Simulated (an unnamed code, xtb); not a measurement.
**CClNSi: where a starting geometry ends**

The starting geometry of this gas-phase singlet has its atoms placed at random.

```csv
atom,x (Å),y (Å),z (Å)
C,-0.5367,-0.8762,-1.5001
Cl,0.9008,0.9969,0.0321
N,-1.3726,0.2223,0.1411
Si,1.0518,-0.8715,0.3928
```

Task: One run relaxed it with r2SCAN-D4/def2-SVP. What is a likely outcome?

Result: It ends as `N#C[Si]Cl`. Contacts that close: C1–N3 (2.14 → 1.17 Å), C1–Si4 (2.47 → 1.90 Å).

The energy falls by 11.74 eV over 16 steps:

```csv
step,E − E(last) (eV)
1,11.739
3,3.542
4,2.499
6,0.775
8,0.592
9,0.447
11,0.020
13,0.000
14,0.000
16,0.000
```

Final geometry (Å):

```yaml
atoms:
  - { symbol: C, position_ang: [-0.7366, -0.5141, -0.4312] }
  - { symbol: Cl, position_ang: [1.5709, 1.2836, 0.1514] }
  - { symbol: N, position_ang: [-1.8605, -0.5548, -0.7520] }
  - { symbol: Si, position_ang: [1.0695, -0.7433, 0.0977] }
```

From the same start GFN2-xTB reaches the same bonding as this run.

From so rough a start the end depends on the optimiser's path, so another program may land elsewhere. No frequencies were run, so the end isn't proven a minimum. Run with the unnamed code, 74 s on 1 thread of AMD EPYC (Zen 3), on a shared host.
